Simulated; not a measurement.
The numbers below are computed, except where a source is named.
How relativity changes the ionisation of neutral berkelium ([Rn] 5f9 7s2) to Bk+ ([Rn] 5f9 7s1). Spin-unpolarised spherical Kohn-Sham, PBE, point nucleus unless stated (finite: rms radius 5.8153 fm), a radial shooting solver on a logarithmic mesh with Libxc functionals. A level marked "c x" has the speed of light scaled by that factor and shares open shells by 2j + 1; other Dirac levels either fill j = l - 1/2 first or share by 2j + 1.

| level | E(Bk) (hartree) | E(Bk+) (hartree) | IE (eV) | HOMO | <r> HOMO (bohr) |
|---|---|---|---|---|---|
| non-rel. | -29104.5732 | -29104.3729 | 5.452 | 7s | 4.720 |
| scalar-rel. | -32077.4485 | -32077.2087 | 6.525 | 5f | 1.250 |
| scalar-rel., finite nucleus | -32048.1188 | -32047.8795 | 6.512 | 5f | 1.249 |
| Dirac, 2j+1 shares | -32229.1203 | -32228.8797 | 6.547 | 5f7/2 | 1.284 |
| Dirac, low j first | -32229.2341 | -32228.9941 | 6.532 | 5f7/2 | 1.293 |
| Dirac, 2j+1 shares, finite nucleus | -32199.0822 | -32198.8421 | 6.534 | 5f7/2 | 1.284 |
| Dirac, c x 0.85 | -34252.1460 | -34251.8619 | 7.730 | 5f7/2 | 1.435 |
| Dirac, c x 1.5 | -30264.4250 | -30264.2125 | 5.782 | 7s1/2 | 4.451 |
| Dirac, c x 10 | -29127.9697 | -29127.7691 | 5.458 | 7s1/2 | 4.715 |

NIST Atomic Spectra Database: 6.198 eV (measured). The relativistic part of the total energy of Bk is -3095 hartree (Dirac, 2j+1 shares, finite nucleus), 11 % of the non-relativistic value. Spin polarisation and multiplet splitting of open shells are left out at every level.

Beside tabulated values, note that relativity, absent from the non-relativistic runs, is large for the heavy elements, and spin-unpolarised runs miss the spin-polarisation part of the exchange energy of open shells, and scalar-relativistic runs lack spin-orbit coupling.

Run times: 18 timed runs behind this needed 0.2 to 0.62 s of wall time each (median 0.29 s), on one thread (processor not recorded).
